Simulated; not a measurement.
Cost and result for the atomization energy of `FCC#CI` (7 atoms, 6 bonds).

```tsv
atom	x (Å)	y (Å)	z (Å)
F1	1.514	0.025	-1.326
C2	0.198	-0.258	-1.017
C3	-0.108	0.080	0.360
C4	-0.380	0.355	1.500
I5	-0.816	0.809	3.371
H6	-0.440	0.313	-1.698
H7	0.032	-1.325	-1.191
```

Charge 0, multiplicity 1. Correlated methods include outer-core shells of I, which these sets cover unevenly. I takes the def2 core potential. The structure was optimised at the PBE0-D4/def2-TZVP level. Program: an electronic-structure code. All runs use 4 threads of a server CPU on a shared host. Times are those of one run each, without the atoms' runs, and a repeat can differ threefold. Electronic energies, without spin–orbit coupling; frozen cores. CCSD(T)/CBS adds CCSD(T) − MP2 in def2-TZVPP to the MP2 limit, and its time is that of the two runs behind it. T1 = 0.011. With those shells the extrapolation isn't a true limit. HSE06 is the plane-wave form, built on full-range PBE exchange.

CCSD(T)/CBS is a level of theory with its own doubt, some kJ/mol a heavy atom from the limit and from the frozen cores, so smaller differences don't rank the functionals.

```
                  level  functions  wall time
 LDA (SPW92)/def2-TZVPP        202      0.9 s
     BLYP-D4/def2-TZVPP        202      1.4 s
    HSE06-D4/def2-TZVPP        202      2.3 s
CAM-B3LYP-D4/def2-TZVPP        202      2.5 s
    BHLYP-D4/def2-TZVPP        202        3 s
  r2SCANh-D4/def2-TZVPP        202      3.7 s
      B2PLYP/def2-TZVPP        202      4.3 s
       CCSD(T)/def2-SVP         92      4.9 s
     ωB97X-V/def2-TZVPP        202      5.5 s
      B97M-V/def2-TZVPP        202      7.5 s
         MP2/def2-QZVPP        370       12 s
     CCSD(T)/def2-TZVPP        202      110 s
      CCSD(T)/CBS(def2)          –    2.1 min
```

Problem. What atomization energy does each give, and how far from CCSD(T)/CBS? (An estimate is asked.)

Solution. The calculation gave: 
```csv
level,atomization (kJ/mol),difference from CCSD(T)/CBS,per bond
LDA (SPW92)/def2-TZVPP,3280.5,520.3,86.7
BLYP-D4/def2-TZVPP,2779.8,19.6,3.3
HSE06-D4/def2-TZVPP,2798.8,38.6,6.4
CAM-B3LYP-D4/def2-TZVPP,2757.7,-2.5,-0.4
BHLYP-D4/def2-TZVPP,2618.4,-141.8,-23.6
r2SCANh-D4/def2-TZVPP,2739.9,-20.3,-3.4
B2PLYP/def2-TZVPP,2738.2,-22.0,-3.7
CCSD(T)/def2-SVP,2609.7,-150.5,-25.1
ωB97X-V/def2-TZVPP,2749.4,-10.8,-1.8
B97M-V/def2-TZVPP,2757.4,-2.8,-0.5
MP2/def2-QZVPP,2844.1,83.9,14.0
CCSD(T)/def2-TZVPP,2679.5,-80.7,-13.5
CCSD(T)/CBS(def2),2760.2,0.0,0.0
```

From PBE to PBE0 (25 % exact exchange), in def2-TZVPP and without D4, the atomization energy moves by −95.7 kJ/mol: exact exchange takes away binding that semilocal exchange gives to molecules. In def2-TZVPP, CCSD(T) changes the Hartree–Fock value by +787.6 kJ/mol (the triples alone add +68.3 kJ/mol) and MP2 by +904.6 kJ/mol; breaking electron pairs costs correlation energy, which Hartree–Fock lacks. The D4 term adds +22.2 kJ/mol with B3LYP and +11.6 kJ/mol with PBE0; it sums over pairs of atoms, weighted by their polarisabilities, and B3LYP, whose exchange is more repulsive, gets the larger term.

B3LYP here is the variant with VWN-RPA as its local correlation; programs differ in this.

Spin–orbit coupling would lower the free I atoms strongly, and the atomization energy with them, by more than many differences here.

Wall-clock times of runs on species here (7 atoms): PBE0-D4/def2-SVP single point, 1.1 s; CAM-B3LYP-D4/def2-TZVPP single point, 2.5 s; r2SCANh-D4/def2-TZVPP single point, 3.7 s; CCSD(T)/def2-SVP single point, 4.9 s; MP2/def2-QZVPP single point, 12 s; CCSD(T)/def2-TZVPP single point, 1.9 min. They ran on 4 threads (processor not recorded). The program was a development build.
